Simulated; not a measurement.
Harmonic frequencies (cm⁻¹) at PBE0-D4/def2-TZVP from the program: 29, 57, 100, 159, 166, 296, 331, 446, 543, 547, 632, 678, 727, 873, 888, 927, 958, 1000, 1013, 1262, 1273, 1416, 1443, 1448, 1658, 2205, 2222, 3049, 3134, 3140, 3147, 3178, 3230.

Each molecule was computed in one conformer, which needn't be the lowest.

**Question.** Which molecule is it?
A. `C=CC[Te][Hf]([Cl])([Cl])[Cl]`
B. `CC[Te][SiH3]`
C. `C=C[Te][SiH2]C`
D. `CC[Te]C`

**Answer.** C.

Wall-clock times of runs on species here: PBE0-D4/def2-TZVP vibrational analysis (4 runs), 2.1 to 5.2 min each. They ran on 2 to 4 threads of AMD EPYC 7R13 or Arm Neoverse V2 (where recorded), plus one NVIDIA H100 GPU for 2 of the runs. Some shared hosts and GPUs; development build.
